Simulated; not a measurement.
Kinetic energies: the exact non-interacting value of the Kohn-Sham orbitals and orbital-free approximations, as 100 (|E| - |E exact|)/|E exact|, negative where the magnitude is too small. Species: Cd2+ [Kr] 4d10; Ce4+ [Xe]; I2+ [Kr] 4d10 5s2 5p3; Ge4+ [Ar] 3d10. Method: non-relativistic Kohn-Sham, exchange-only PBE, spin-polarised, spherical densities, point nucleus; computed with a radial shooting solver on a logarithmic mesh with Libxc functionals. Every spin shell is full or empty, so the densities are truly spherical. Functionals are evaluated on that one density, not self-consistently.

functional          Cd2+     Ce4+      I2+     Ge4+
exact (hartree)  5463.64  8563.34  6916.20  2071.45
Thomas-Fermi       -5.35    -5.12    -5.21    -6.19
TF + vW           +36.77   +34.50   +35.57   +42.20
TF + vW/9          -0.67    -0.72    -0.68    -0.81
TF + vW/5          +3.07    +2.80    +2.95    +3.49
revAPBEK           +0.31    +0.22    +0.28    +0.26
Perdew 92          -0.66    -0.71    -0.67    -0.80
Thakkar            -0.55    -0.67    -0.60    -0.53
Pearson            -0.93    -0.93    -0.91    -1.22
LKT               +19.50   +18.10   +18.76   +22.88
PG1               +15.33   +14.17   +14.73   +18.13
DePristo-Kress     -0.08    -0.17    -0.11    -0.15
Ernzerhof          -0.39    -0.47    -0.41    -0.43

Time and hardware: 4 timed runs behind this took 0.32 to 0.49 s of wall time each, on one thread (processor not recorded).
